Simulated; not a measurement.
Values are calculated unless marked as measured or tabulated.
Problem. Isoelectronic series with 26 electrons, each ion in its NIST ground configuration. Level of theory: Dirac Kohn-Sham, PBE, spin-unpolarised, spherical densities, finite nucleus; open shells are shared between the two j in proportion to 2j + 1; Fermi nuclear charge, rms radius of each element as measured or else 0.836 A^(1/3) + 0.57 fm (a radial shooting solver on a logarithmic mesh with Libxc functionals). Total energies (hartree) and mean radii <r> (bohr) (* marks an orbital that is empty in some or all of the ions):

| ion | configuration | E (hartree) | 4s1/2* | 3d5/2 | 3d3/2 | 3p3/2 |
|---|---|---|---|---|---|---|
| Fe | [Ar] 3d6 4s2 | -1272.47139 | 2.989 | 1.144 | 1.137 | 0.8608 |
| Ga5+ | [Ar] 3d8 | -1936.27922 | 1.689 | 0.7096 | 0.7061 | 0.6638 |
| Kr10+ | [Ar] 3d8 | -2753.35466 | 1.193 | 0.5116 | 0.5087 | 0.5242 |
| Nb15+ | [Ar] 3d8 | -3725.65351 | 0.9334 | 0.4054 | 0.4025 | 0.4320 |
| Pd20+ | [Ar] 3d8 | -4856.51884 | 0.7686 | 0.3371 | 0.3342 | 0.3671 |
| Sb25+ | [Ar] 3d8 | -6150.18985 | 0.6533 | 0.2891 | 0.2860 | 0.3189 |
| Ba30+ | [Ar] 3d8 | -7611.8044 | 0.5675 | 0.2532 | 0.2500 | 0.2817 |
| Pm35+ | [Ar] 3d8 | -9247.5264 | 0.5009 | 0.2254 | 0.2219 | 0.2521 |
| Dy40+ | [Ar] 3d8 | -11064.6547 | 0.4474 | 0.2031 | 0.1994 | 0.2279 |
| Os50+ | [Ar] 3d8 | -15280.1916 | 0.3663 | 0.1695 | 0.1654 | 0.1908 |
| Tl55+ | [Ar] 3d8 | -17701.8189 | 0.3346 | 0.1565 | 0.1521 | 0.1762 |
| Rn60+ | [Ar] 3d8 | -20351.9782 | 0.3071 | 0.1454 | 0.1408 | 0.1636 |
| Pa65+ | [Ar] 3d8 | -23250.4026 | 0.2829 | 0.1357 | 0.1308 | 0.1525 |
| Cm70+ | [Ar] 3d8 | -26419.7631 | 0.2614 | 0.1272 | 0.1221 | 0.1427 |
| Md75+ | [Ar] 3d8 | -29890.2537 | 0.2421 | 0.1196 | 0.1143 | 0.1340 |

Estimate the row of Lu45+ ([Ar] 3d8).

Solution. E (hartree) -13072.0168; 4s1/2* 0.4033; 3d5/2 0.1848; 3d3/2 0.1809; 3p3/2 0.2078.

Cost: 16 timed runs behind this took 0.08 to 0.1 s of wall time each (median 0.08 s), on one thread (processor not recorded).
